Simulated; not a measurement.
F+, 8 electrons, occupied as [He] 2s2 2p4 (the NIST ground configuration). Method: scalar-relativistic Kohn-Sham, OLYP, spin-unpolarised, spherical densities, finite nucleus; Fermi nuclear charge, rms radius 2.8976 fm; computed with a radial shooting solver on a logarithmic mesh with Libxc functionals.

Unscreened Slater integrals over Kohn-Sham orbitals (hartree).

integral,value
"F0(2p,2p)",0.94238
"F2(2p,2p)",0.42480
"F0(2p,2s)",0.94242
"G1(2p,2s)",0.57219
"F0(2p,1s)",1.3545
"G1(2p,1s)",0.15098
"F0(2s,2s)",0.94961
"F0(2s,1s)",1.3471
"G0(2s,1s)",0.10006
"F0(1s,1s)",5.3527

Derived for the open shells (J is the average intra-shell exchange parameter used in DFT+U). 2p: J = F2/5 = 0.08496 hartree; in LS coupling 1D lies 6 F2/25 = 0.1020 hartree above 3P.

Cost: the run behind this needed 0.04 s of wall time on one thread (processor not recorded).
